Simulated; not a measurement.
Reactions of BrClFHOSn, SMILES `[OH][Sn]([F])([Cl])[Br]`.

Program: an electronic-structure code. Geometries: PBE0-D4/def2-TZVP. ΔE: electronic, gas phase. CCSD(T)/CBS is the MP2 limit (def2-TZVPP, def2-QZVPP) plus CCSD(T) − MP2 in def2-TZVPP, frozen cores. This one scheme is used for every species, atoms too. DFT in def2-TZVPP. No spin–orbit coupling; open shells (•) take unrestricted orbitals. Spin–orbit coupling would lower the free atoms: a little for Cl, F, O; clearly for Br; strongly for Sn. Elements past krypton have def2 core potentials. Bonds to Br, Sn are less sure, by a few kJ/mol each and by 10 to 20 or more in all where they break to atoms, as the def2 sets lack core-valence functions. Scalar relativity is left out up to krypton. Each species was taken in one conformer, which may not be the lowest.

```
                                                           reaction  CCSD/CBS(def2) (kJ/mol)  ωB97X-V (kJ/mol)  PBE-D4 (kJ/mol)  PBE0-D4 (kJ/mol)  CCSD(T)/CBS(def2) (kJ/mol)
 `[OH][Sn]([F])([Cl])[Br]` + CH₄ → `[CH3][Sn]([OH])([F])[Cl]` + HBr                       90                90               90                92                          90
  `[OH][Sn]([F])([Cl])[Br]` + H₂O → `[OH][Sn]([OH])([F])[Cl]` + HBr                       78                70               75                80                          77
       `[OH][Sn]([F])([Cl])[Br]` + H₂ → `[OH][SnH]([Cl])[Br]` + H–F                       18                26               25                16                          22
        `[OH][Sn]([F])([Cl])[Br]` + H₂ → `[F][SnH]([Cl])[Br]` + H₂O                       -7                -3               -2               -10                          -1
         `[OH][Sn]([F])([Cl])[Br]` → Br• + Cl• + F• + H• + O• + Sn•                     1831              1853             1892              1818                        1883
`[OH][Sn]([F])([Cl])[Br]` + CH₃OH → `C[O][Sn]([OH])([F])[Cl]` + HBr                       76                73               76                82                          74
                 `[OH][Sn]([F])([Cl])[Br]` → `FBr` + `[OH][Sn][Cl]`                      361               353              314               346                         360
                  `[OH][Sn]([F])([Cl])[Br]` → `[Cl][Sn][Br]` + `OF`                      461               448              399               428                         460
 `[OH][Sn]([F])([Cl])[Br]` + HCl → `[OH][Sn]([Cl])([Cl])[Br]` + H–F                      -37               -29              -33               -40                         -38
  `[OH][Sn]([F])([Cl])[Br]` + H₂O → `[OH][Sn]([OH])([F])[Br]` + HCl                       61                57               60                64                          60
```

Largest T1 diagnostic: 0.017, for `[OH][Sn][Cl]`.

Wall times of runs on species here (2 to 10 atoms): PBE-D4/def2-TZVPP single point (19 runs), 0.1 to 3 s each on 2 to 4 threads, plus one NVIDIA H100 GPU for one of the runs; wB97X-V/def2-TZVPP single point (19 runs), 0.15 to 10 s each on 2 to 4 threads, plus one NVIDIA H100 GPU for one of the runs; CCSD(T)/def2-TZVPP single point (19 runs), 0.1 s to 4.5 min each on 2 to 4 threads, plus one NVIDIA H100 GPU for one of the runs; PBE0-D4/def2-TZVP vibrational analysis (18 runs), 0.15 s to 2.2 min each on 2 to 4 threads. They ran on various AMD EPYC and Arm Neoverse processors (where recorded). Some hosts and some GPUs were shared, so the times are rough. The program was a development build.
